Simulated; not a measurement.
Species: neutral californium. Configuration: [Rn] 5f10 7s2 (the NIST ground configuration). Calculated with a radial shooting solver on a logarithmic mesh with Libxc functionals: scalar-relativistic Kohn-Sham, LDA (Slater exchange, Perdew-Wang correlation), spin-polarised, spherical densities, finite nucleus; open shells are filled with parallel spins first (spin-orbit coupling, left out, can overturn this in heavy ions); Fermi nuclear charge, rms radius 5.84 fm (estimated from 0.836 A^(1/3) + 0.57 fm); hard spherical wall at 3.5 bohr.

Unscreened Slater integrals over Kohn-Sham orbitals (hartree). They are taken over the spin-up orbitals. Empty in this configuration: 6d.

| integral | value |
|---|---|
| F0(7s,7s) | 0.40611 |
| F0(7s,5f) | 0.48711 |
| G3(7s,5f) | 0.054634 |
| F0(7s,6p) | 0.45153 |
| G1(7s,6p) | 0.079013 |
| F0(7s,6d) | 0.42213 |
| G2(7s,6d) | 0.15741 |
| F0(5f,5f) | 0.77984 |
| F2(5f,5f) | 0.38229 |
| F4(5f,5f) | 0.24764 |
| F6(5f,5f) | 0.18109 |
| F0(5f,6p) | 0.62236 |
| F2(5f,6p) | 0.27571 |
| G2(5f,6p) | 0.18608 |
| G4(5f,6p) | 0.13612 |
| F0(5f,6d) | 0.52071 |
| F2(5f,6d) | 0.19322 |
| F4(5f,6d) | 0.10774 |
| G1(5f,6d) | 0.11472 |
| G3(5f,6d) | 0.089184 |
| G5(5f,6d) | 0.068066 |
| F0(6p,6p) | 0.55379 |
| F2(6p,6p) | 0.30584 |
| F0(6p,6d) | 0.48683 |
| F2(6p,6d) | 0.25751 |
| G1(6p,6d) | 0.29286 |
| G3(6p,6d) | 0.18895 |
| F0(6d,6d) | 0.44836 |
| F2(6d,6d) | 0.26189 |
| F4(6d,6d) | 0.18381 |

Derived for the open shells (J is the average intra-shell exchange parameter used in DFT+U). 5f: F4/F2 = 0.648, F6/F2 = 0.474, J = (286 F2 + 195 F4 + 250 F6)/6435 = 0.03153 hartree.

Timing: the run behind this took 0.41 s (wall time) on one thread of Arm Neoverse N1. The host was shared with other jobs, which can slow a run.
